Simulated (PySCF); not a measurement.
Stepwise substitution at one centre (Si OCH3-I). All species are isolated molecules in the gas phase. One relaxed conformer stands for each flexible species; it need not be the lowest. Strings in code marks are SMILES.

Method: PBE-D3(BJ)/def2-TZVP // PBE0-D3(BJ)/def2-SVP (PySCF 2.14.0). Excitations are Tamm–Dancoff values on a coarser integration grid. The basis has no diffuse functions, so Rydberg states are missing or too high.

```csv
species,S1 excitation (TDA) (eV),S1 oscillator strength,LUMO (eV)
1 of 4 OCH3 replaced by I (`O(C)[Si](I)(OC)OC`),5.93,0.018,-0.70
"2 of 4 OCH3 replaced by I (`CO[Si](I)(I)OC` (C–O–Si–I torsion 180°, I–Si–O–C torsion -62°))",4.68,0.018,-1.92
3 of 4 OCH3 replaced by I (`[Si](I)(I)(OC)I` (C–O–Si–I torsion 60°)),3.80,0.000,-2.77
4 of 4 OCH3 replaced by I (`[Si](I)(I)(I)I`),3.29,0.000,-3.40
```
